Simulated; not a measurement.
# Nudged elastic band run: BClFH₃O

Input:

```yaml
crystal:
  periodic: [false, false, false]
  atoms:
    - { symbol: B, position_ang: [0.050261, -0.065756, 0.155673] }
    - { symbol: Cl, position_ang: [-0.050885, 0.579677, 1.883007] }
    - { symbol: H, position_ang: [1.058257, 0.206718, -0.442481] }
    - { symbol: F, position_ang: [-1.124841, -0.018409, -0.526775] }
    - { symbol: O, position_ang: [0.171182, -1.755877, 0.465316] }
    - { symbol: H, position_ang: [-0.62038, -2.151634, 0.059068] }
    - { symbol: H, position_ang: [0.053303, -1.824318, 1.431892] }
basis:
  gaussian: { orbitals: def2-SVP }
hamiltonian:
  xc: b3lyp
  dispersion: d4
neb:
  order_check: false
  images: 7
  f_tol: 0.03
  max_iterations: 60
  final_atoms:
    - { symbol: B, position_ang: [-0.14153202, -0.37568446, -0.60782691] }
    - { symbol: Cl, position_ang: [0.72120627, -0.38339022, 3.24920264] }
    - { symbol: H, position_ang: [0.44411712, 0.63712765, -0.34528349] }
    - { symbol: F, position_ang: [-0.61099973, -0.59456998, -1.83082965] }
    - { symbol: O, position_ang: [-0.3276524, -1.31111223, 0.35402632] }
    - { symbol: H, position_ang: [-0.8117522, -2.09653193, 0.05649857] }
    - { symbol: H, position_ang: [0.26350996, -0.90543782, 2.14991252] }
  initial_path:
    images:
      - { positions_ang: [[0.050261, -0.065756, 0.155673], [-0.050885, 0.579677, 1.883007], [1.058257, 0.206718, -0.442481], [-1.124841, -0.018409, -0.526775], [0.171182, -1.755877, 0.465316], [-0.62038, -2.151634, 0.059068], [0.053303, -1.824318, 1.431892]] }
      - { positions_ang: [[0.03765355, -0.04985528, 0.11585853], [-0.03852237, 0.43700914, 1.9638519], [1.05136065, 0.15389903, -0.48135826], [-1.12935336, -0.01534439, -0.56113816], [0.1463767, -1.72204977, 0.48494579], [-0.58374693, -2.16587293, 0.02687192], [0.05312877, -1.66738479, 1.47666827]] }
      - { positions_ang: [[0.02504609, -0.03395456, 0.07604407], [-0.02615975, 0.29434127, 2.0446968], [1.0444643, 0.10108005, -0.52023551], [-1.13386572, -0.01227978, -0.59550133], [0.1215714, -1.68822254, 0.50457558], [-0.54711387, -2.18011187, -0.00532416], [0.05295455, -1.51045158, 1.52144455]] }
      - { positions_ang: [[0.01243864, -0.01805384, 0.0362296], [-0.01379712, 0.15167341, 2.1255417], [1.03756795, 0.04826108, -0.55911277], [-1.13837809, -0.00921516, -0.62986449], [0.09676609, -1.6543953, 0.52420537], [-0.5104808, -2.1943508, -0.03752024], [0.05278032, -1.35351837, 1.56622082]] }
      - { positions_ang: [[-0.00016881, -0.00215312, -0.00358486], [-0.0014345, 0.00900555, 2.2063866], [1.0306716, -0.0045579, -0.59799003], [-1.14289045, -0.00615055, -0.66422765], [0.07196079, -1.62056807, 0.54383517], [-0.47384773, -2.20858974, -0.06971632], [0.0526061, -1.19658516, 1.6109971]] }
      - { positions_ang: [[-0.03550962, -0.09553595, -0.15464538], [0.17922569, -0.0890934, 2.46709061], [0.88403298, 0.15586349, -0.53481339], [-1.00991777, -0.15325541, -0.95587815], [-0.02794251, -1.54320411, 0.49638295], [-0.55832385, -2.18057529, -0.0381626], [0.10533206, -1.12379833, 1.74572595]] }
      - { positions_ang: [[-0.07085042, -0.18891879, -0.30570589], [0.35988589, -0.18719234, 2.72779462], [0.73739436, 0.31628488, -0.47163676], [-0.87694509, -0.30036027, -1.24752865], [-0.12784581, -1.46584015, 0.44893074], [-0.64279996, -2.15256083, -0.00660888], [0.15805803, -1.05101149, 1.88045481]] }
      - { positions_ang: [[-0.10619122, -0.28230163, -0.4567664], [0.54054608, -0.28529128, 2.98849863], [0.59075574, 0.47670626, -0.40846013], [-0.74397241, -0.44746513, -1.53917915], [-0.22774911, -1.38847619, 0.40147853], [-0.72727608, -2.12454638, 0.02494485], [0.210784, -0.97822465, 2.01518366]] }
      - { positions_ang: [[-0.14153202, -0.37568446, -0.60782691], [0.72120627, -0.38339022, 3.24920264], [0.44411712, 0.63712765, -0.34528349], [-0.61099973, -0.59456998, -1.83082965], [-0.3276524, -1.31111223, 0.35402632], [-0.8117522, -2.09653193, 0.05649857], [0.26350996, -0.90543782, 2.14991252]] }
```

Command:

```bash
$ dft run input.yaml --threads 1 --pin off --max-ram 2048MiB --backend cpu --events-out ev --progress --plain --runs-dir out
```

Output, in part (warnings, iteration lines, the closing report on the highest movable image, with atoms numbered from 0):

```
NEB end point (image 0): max|allowed force component| = 7.965e-3 eV/Å (the criterion of neb.relax_end_points is 1.000e-2)
NEB end point (image 8): max|allowed force component| = 2.314e-2 eV/Å (the criterion of neb.relax_end_points is 1.000e-2)
NEB iter   1: max|band force component| = 9.644e0 eV/Å  barrier→ = 2.5899 eV  barrier← = 2.9059 eV  Δτ_max = 0.1971 Å  (222 SCF iters)
NEB iter   2: max|band force component| = 3.682e0 eV/Å  barrier→ = 1.3932 eV  barrier← = 1.7092 eV  Δτ_max = 0.1979 Å  (220 SCF iters)
NEB iter   3: max|band force component| = 4.224e0 eV/Å  barrier→ = 0.9347 eV  barrier← = 1.2507 eV  Δτ_max = 0.1009 Å  (219 SCF iters)
NEB iter   4: max|band force component| = 2.790e0 eV/Å  barrier→ = 0.8656 eV  barrier← = 1.1816 eV  Δτ_max = 0.1995 Å  (201 SCF iters)
NEB iter   5: max|band force component| = 1.538e0 eV/Å  barrier→ = 0.7539 eV  barrier← = 1.0699 eV  Δτ_max = 0.1554 Å  (210 SCF iters)
NEB iter   6: max|band force component| = 1.265e0 eV/Å  barrier→ = 0.7424 eV  barrier← = 1.0583 eV  Δτ_max = 0.1952 Å  (204 SCF iters)
NEB iter   7: max|band force component| = 2.336e0 eV/Å  barrier→ = 0.6791 eV  barrier← = 0.9951 eV  Δτ_max = 0.0763 Å  (215 SCF iters)
NEB iter   8: max|band force component| = 6.986e-1 eV/Å  barrier→ = 0.6412 eV  barrier← = 0.9571 eV  Δτ_max = 0.0601 Å  (205 SCF iters)
NEB iter   9: max|band force component| = 5.663e-1 eV/Å  barrier→ = 0.6110 eV  barrier← = 0.9269 eV  Δτ_max = 0.0911 Å  (208 SCF iters)
NEB iter  10: max|band force component| = 7.100e-1 eV/Å  barrier→ = 0.5651 eV  barrier← = 0.8811 eV  CI = image 2  Δτ_max = 0.0998 Å  (207 SCF iters)
NEB iter  11: max|band force component| = 5.320e-1 eV/Å  barrier→ = 0.6309 eV  barrier← = 0.9468 eV  CI = image 2  Δτ_max = 0.0608 Å  (202 SCF iters)
NEB iter  12: max|band force component| = 2.750e-1 eV/Å  barrier→ = 0.6207 eV  barrier← = 0.9366 eV  CI = image 2  Δτ_max = 0.0242 Å  (202 SCF iters)
NEB iter  13: max|band force component| = 1.971e-1 eV/Å  barrier→ = 0.6187 eV  barrier← = 0.9346 eV  CI = image 2  Δτ_max = 0.0158 Å  (188 SCF iters)
NEB iter  14: max|band force component| = 4.593e-2 eV/Å  barrier→ = 0.6183 eV  barrier← = 0.9342 eV  CI = image 2  Δτ_max = 0.0037 Å  (166 SCF iters)
NEB iter  15: max|band force component| = 1.546e-2 eV/Å  barrier→ = 0.6181 eV  barrier← = 0.9340 eV  CI = image 2  Δτ_max = 0.0000 Å  (322 SCF iters)
Total energy: -18006.47299429 eV, -661.7256773144 hartree
Atom 0 at     0.047609    -0.286365    -0.078196 Å, force    -0.000307    -0.004073     0.005146 eV/Å
Atom 1 at    -0.050176     0.160874     2.140825 Å, force     0.001246    -0.003103    -0.004833 eV/Å
Atom 2 at     1.056200     0.253041    -0.423899 Å, force    -0.001387    -0.001303    -0.001998 eV/Å
Atom 3 at    -1.130517    -0.002794    -0.625318 Å, force    -0.000610    -0.003083     0.003270 eV/Å
Atom 4 at     0.164147    -1.712469     0.351573 Å, force     0.005716     0.002394     0.012190 eV/Å
Atom 5 at    -0.666411    -2.188369     0.179111 Å, force    -0.002708     0.006400    -0.009221 eV/Å
Atom 6 at     0.116045    -1.253517     1.481605 Å, force    -0.001950     0.002769    -0.004553 eV/Å
Dipole moment:    -0.114321    -0.577002    -0.178445 e Å
```

The run converged. A vibrational analysis at the climbing image gives one clearly imaginary mode, 1029i cm⁻¹: a first-order saddle point. The orbitals stay closed-shell, which can raise the energy where a bond breaks towards radicals; this wasn't checked here.

Final band (atoms are numbered from 1 in the order of the input):

```json
{"image": "0", "path coordinate (Å)": "0.00", "energy (kJ/mol)": "0.0", "B1–Cl2 (Å)": "1.85", "O5–H7 (Å)": "0.98", "Cl2–H7 (Å)": "2.45"}
{"image": "1", "path coordinate (Å)": "0.44", "energy (kJ/mol)": "16.4", "B1–Cl2 (Å)": "1.96", "O5–H7 (Å)": "1.01", "Cl2–H7 (Å)": "1.96"}
{"image": "2", "path coordinate (Å)": "0.88", "energy (kJ/mol)": "59.6", "B1–Cl2 (Å)": "2.27", "O5–H7 (Å)": "1.22", "Cl2–H7 (Å)": "1.57"}
{"image": "3", "path coordinate (Å)": "1.40", "energy (kJ/mol)": "-3.2", "B1–Cl2 (Å)": "2.71", "O5–H7 (Å)": "1.72", "Cl2–H7 (Å)": "1.32"}
{"image": "4", "path coordinate (Å)": "1.92", "energy (kJ/mol)": "-26.5", "B1–Cl2 (Å)": "3.19", "O5–H7 (Å)": "2.05", "Cl2–H7 (Å)": "1.30"}
{"image": "5", "path coordinate (Å)": "2.44", "energy (kJ/mol)": "-29.2", "B1–Cl2 (Å)": "3.54", "O5–H7 (Å)": "2.04", "Cl2–H7 (Å)": "1.30"}
{"image": "6", "path coordinate (Å)": "2.96", "energy (kJ/mol)": "-29.9", "B1–Cl2 (Å)": "3.75", "O5–H7 (Å)": "1.97", "Cl2–H7 (Å)": "1.30"}
{"image": "7", "path coordinate (Å)": "3.48", "energy (kJ/mol)": "-30.3", "B1–Cl2 (Å)": "3.89", "O5–H7 (Å)": "1.94", "Cl2–H7 (Å)": "1.30"}
{"image": "8", "path coordinate (Å)": "4.00", "energy (kJ/mol)": "-30.5", "B1–Cl2 (Å)": "3.95", "O5–H7 (Å)": "1.93", "Cl2–H7 (Å)": "1.30"}
```

Run time: 3.9 min on 1 thread of Arm Neoverse V2, on a shared host, peak memory 0.16 GiB.
